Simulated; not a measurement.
A made-up structure of CH3ClSi2, singlet:

```xyz
7
angstrom
C -0.5180 0.7574 -0.2597
Si 0.5681 -0.6787 0.2236
Si 2.7501 -0.9940 0.1612
Cl 4.7757 -0.4015 0.4489
H -1.2241 0.4536 -1.0360
H -1.0831 1.1125 0.6053
H 0.0944 1.5773 -0.6415
```

It is relaxed with PBE-D4/def2-SVP and then PBE0-D4/def2-TZVP. Atoms count as bonded within 1.22 times the sum of their covalent radii (H–H: 0.88 Å). The end point is not checked to be a true minimum.

Question: Does its bonding change? (Judge from chemistry; the calculation decides.)

Answer: The calculation gives: No: no bond forms or breaks.

Where it ends: The first stage lowers the energy by 1.26 eV in 18 steps. It ends as CH₃ClSi₂ ([CH3][Si][Si][Cl]):
C1  (-0.534, 0.695, -0.256)
Si2  (0.863, -0.416, 0.353)
Si3  (2.929, -0.043, -0.030)
Cl4  (4.522, -1.181, 0.583)
H5  (-1.207, 0.144, -0.916)
H6  (-1.103, 1.097, 0.584)
H7  (-0.106, 1.530, -0.816)
(Å)

Labels in which every atom is bracketed show which atoms are joined, not bond orders.

For scale, one of the runs: PBE0-D4/def2-TZVP relaxation, 160 basis functions, launched by `dft run in.yaml --threads 2 --pin off --events-out ev --progress --plain --max-ram 4352MiB`. The run took about 29 s on 2 CPU threads of an AMD EPYC 7B13 (shared host).
